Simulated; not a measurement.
Species: Ho XII. Configuration: [Kr] 4d10 4f8 5s2. Method: scalar-relativistic Kohn-Sham, PBE, spin-polarised, spherical densities, finite nucleus; open shells are filled with parallel spins first (spin-orbit coupling, left out, can overturn this in heavy ions); Fermi nuclear charge, rms radius 5.2022 fm; computed with a radial shooting solver on a logarithmic mesh with Libxc functionals.

Radial electron density D(r) = 4 pi r^2 rho(r):

```
   r/bohr * D(r) (the largest magnitude, 120, reaches the edge; | marks zero)
 0.001115 |  *
 0.001277 |  *
 0.001463 |   *
 0.001676 |    *
 0.001905 |     *
 0.002183 |       *
 0.002501 |        *
 0.002865 |          *
 0.003256 |            *
 0.003731 |               *
 0.004274 |                  *
 0.004897 |                     *
 0.005566 |                        *
 0.006377 |                           *
 0.007306 |                              *
  0.00837 |                                  *
 0.009513 |                                    *
   0.0109 |                                      *
  0.01249 |                                        *
  0.01431 |                                        *
  0.01639 |                                        *
  0.01863 |                                       *
  0.02134 |                                     *
  0.02445 |                                    *
  0.02801 |                                   *
  0.03184 |                                    *
  0.03648 |                                       *
  0.04179 |                                           *
  0.04788 |                                                *
  0.05441 |                                                    *
  0.06234 |                                                      *
  0.07142 |                                                     *
  0.08183 |                                                 *
    0.093 |                                             *
   0.1066 |                                         *
   0.1221 |                                         *
   0.1399 |                                           *
    0.159 |                                               *
   0.1821 |                                                *
   0.2086 |                                             *
    0.239 |                                     *
   0.2739 |                            *
   0.3113 |                      *
   0.3566 |                     *
   0.4086 |                       *
   0.4681 |                         *
    0.532 |                        *
   0.6095 |                    *
   0.6983 |               *
      0.8 |          *
   0.9093 |      *
    1.042 |   *
    1.193 | *
    1.367 |*
    1.554 |*
     1.78 *
     2.04 *
    2.337 *
    2.656 *
    3.043 *
```

D(r) has 4 maxima, at r = 0.0142, 0.0639, 0.178, 0.483 bohr, and minima at 0.0273, 0.116, 0.345 bohr, inside which lie 1.93, 11.11, 29.49 electrons.

The run behind this needed 0.31 s of wall time on one thread (processor not recorded).
